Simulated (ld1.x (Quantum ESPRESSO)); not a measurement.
## PBE PAW dataset for potassium, scalar-relativistic all-electron reference.

```json
{
 "Element": "potassium",
 "Generator": "ld1.x (Quantum ESPRESSO) 7.5",
 "Type": "PAW",
 "Functional": "PBE",
 "Relativity": "scalar-relativistic",
 "Frozen core": "[Ne]",
 "Valence charge": "9",
 "Reference configuration": "3s2 3p6 4s1 4p0",
 "Partial waves": "3s (bound): rcut 1.70, rcutus 1.95 bohr; 4s (bound): rcut 1.70, rcutus 1.95 bohr; 3p (bound): rcut 2.00, rcutus 2.35 bohr; 4p (bound, empty): rcut 2.00, rcutus 2.35 bohr; 3d channel at 0.1 Ry: rcut 2.25, rcutus 3.28 bohr; 3d channel at 0.9 Ry: rcut 2.25, rcutus 3.28 bohr",
 "Local potential": "all-electron potential smoothed inside 2.35 bohr (lloc = -1)",
 "Core correction": "Bessel-smoothed model core, default radius (core density twice the valence density)",
 "Augmentation charge": "PSQ, inside the norm-conserving radii"
}
```

What the tests gave:

* Cutoffs needed: 15 Ry and 25 Ry (the cutoffs (Ry, on a coarse ladder) from which the occupation-weighted sum of valence levels, in a spherical-Bessel basis at the reference potential, stays within 10 and 1 mRy of its value at 400 Ry)
* Ghost test: no extra level below or beside the all-electron valence levels (s, p, d, f tested) (spherical-Bessel basis up to 400 Ry, 20 bohr box)
* Largest excitation error: -4.0 meV (all-electron minus pseudo) for 3s2 3p5 4s1 4p0, out of 5 test configurations
* Lowest eigenvalue of the overlap operator: 0.15 (p channel)
* Density cutoff estimated by the generator: 120 Ry

Generation and tests took about 1.9 s on one core of a shared server CPU.
